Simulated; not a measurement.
Reactions of C2H10GeOSi, SMILES `CO[SiH](C)[GeH3]`.

Program: an electronic-structure code. Geometries: PBE0-D4/def2-TZVP. ΔE: electronic, gas phase. CCSD(T)/CBS adds triple-zeta CCSD(T) − MP2 to the extrapolated MP2 energy (def2 sets, frozen cores). This one scheme is used for every species. def2 core potentials past Kr. For Ge, Se, Sn outer-core shells are correlated without core-valence functions, which leaves a few kJ/mol of doubt a bond. Scalar relativity is left out up to krypton. One conformer a species, not always the lowest.

Task: Order these by ΔE at CCSD(T)/CBS, lowest first. (An estimate is asked.)
A. `CO[SiH](C)[GeH3]` + `C=CN=C` → `C=N[C](=C)[GeH3]` + `CO[SiH2]C`
B. `CO[SiH](C)[GeH3]` + NH₃ → `CO[SiH](C)N` + GeH₄
C. `CO[SiH](C)[GeH3]` + `O[SiH](F)F` → `F[SiH](F)[O][GeH3]` + `CO[SiH2]C`
D. `CO[SiH](C)[GeH3]` + `F[SiH2][SnH3]` → `C[SiH](F)[GeH3]` + `CO[SiH2][SnH3]`
E. `CO[SiH](C)[GeH3]` + `[OH][GeH2][SeH]` → `C[O][GeH2][SeH]` + `CO[SiH2][GeH3]`
F. `CO[SiH](C)[GeH3]` + H–F → `CO[SiH](C)F` + GeH₄

Result: F (-1.52 eV), B (-0.53 eV), C (-0.25 eV), D (-0.03 eV), A (+0.33 eV), E (+1.08 eV).

Largest T1 diagnostic: 0.013, for `F[SiH2][SnH3]`.

Wall-clock times of runs on species here: PBE0-D4/def2-TZVP vibrational analysis (13 runs), 1.2 s to 3.6 min each. They ran on 2 to 8 threads of various AMD EPYC, Arm Neoverse and Intel Xeon processors (where recorded). Some shared hosts; development build.
